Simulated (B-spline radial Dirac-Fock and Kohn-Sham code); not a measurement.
# Scattering functions of Lr³⁺

System: the Lr³⁺ ion in the configuration 1s2 2s2 2p6 3s2 3p6 3d10 4s2 4p6 4d10 4f14 5s2 5p6 5d10 5f12 6s2 6p6 6d2 (an excited configuration).

The run's input, task.json:

```json
{"items": [{
  "Z": 103,
  "q": 3,
  "cfg": [[1, 0, 2], [2, 0, 2], [2, 1, 6], [3, 0, 2], [3, 1, 6], [3, 2, 10], [4, 0, 2], [4, 1, 6], [4, 2, 10], [4, 3, 14], [5, 0, 2], [5, 1, 6], [5, 2, 10], [5, 3, 12], [6, 0, 2], [6, 1, 6], [6, 2, 2]],
  "A": 266,
  "rrms": 5.9465,
  "do": ["scatter"],
  "s": [0.0, 0.07, 0.08, 0.1, 0.12, 0.15, 0.18, 0.21, 0.26, 0.31, 0.38, 0.46, 0.56, 0.67, 0.82, 0.99, 1.19, 1.45, 1.75, 2.12, 2.56, 3.1, 3.76],
  "pz": [0, 0.1, 0.15, 0.21, 0.32, 0.46, 0.68, 0.99, 1.5, 2.1, 3.1, 4.6, 6.7, 9.9, 14.0, 21.0, 31.0, 45.0, 67.0, 98.0, 140.0],
  "hv_scatter": [2000, 5000, 8047.8, 10000, 17479.3, 50000, 200000, 500000]
}]}
```

Launch: `python xray_run.py task.json out`

Level of theory: Dirac-Fock densities; a B-spline atomic structure program. f₀ is the Fourier transform of the spherical electron density, S the Waller-Hartree incoherent function, and s = sin θ/λ. The electron scattering factor follows from the Mott-Bethe formula f_e = 0.023934 Å⁻¹·(Z − f₀)/s².

| s (Å⁻¹) | f₀ | S | f_e (Å) |
| --- | --- | --- | --- |
| 0 | 100.000 | 0.000 | – |
| 0.07 | 98.206 | 1.864 | 23.414 |
| 0.08 | 97.681 | 2.376 | 19.892 |
| 0.1 | 96.461 | 3.512 | 15.650 |
| 0.12 | 95.045 | 4.748 | 13.222 |
| 0.15 | 92.628 | 6.683 | 11.033 |
| 0.18 | 89.960 | 8.616 | 9.632 |
| 0.21 | 87.145 | 10.491 | 8.605 |
| 0.26 | 82.346 | 13.445 | 7.313 |
| 0.31 | 77.642 | 16.213 | 6.315 |
| 0.38 | 71.509 | 19.866 | 5.219 |
| 0.46 | 65.326 | 23.754 | 4.261 |
| 0.56 | 58.813 | 28.165 | 3.372 |
| 0.67 | 52.938 | 32.542 | 2.669 |
| 0.82 | 46.540 | 37.938 | 2.010 |
| 0.99 | 40.879 | 43.361 | 1.517 |
| 1.19 | 35.652 | 48.979 | 1.138 |
| 1.45 | 30.216 | 55.080 | 0.829 |
| 1.75 | 25.056 | 60.389 | 0.609 |
| 2.12 | 20.083 | 65.362 | 0.442 |
| 2.56 | 16.185 | 70.307 | 0.317 |
| 3.1 | 13.515 | 75.491 | 0.223 |
| 3.76 | 11.419 | 80.421 | 0.155 |

f₀ starts at the number of electrons, 100, and has fallen to half at s ≈ 0.74 Å⁻¹. The sum of ⟨r²⟩ over the electrons is 51.38 bohr². For an ion f_e diverges as s goes to zero, because of the net charge.

Values without a named source are computed, but for edge energies of neutral atoms, which are taken from tables.
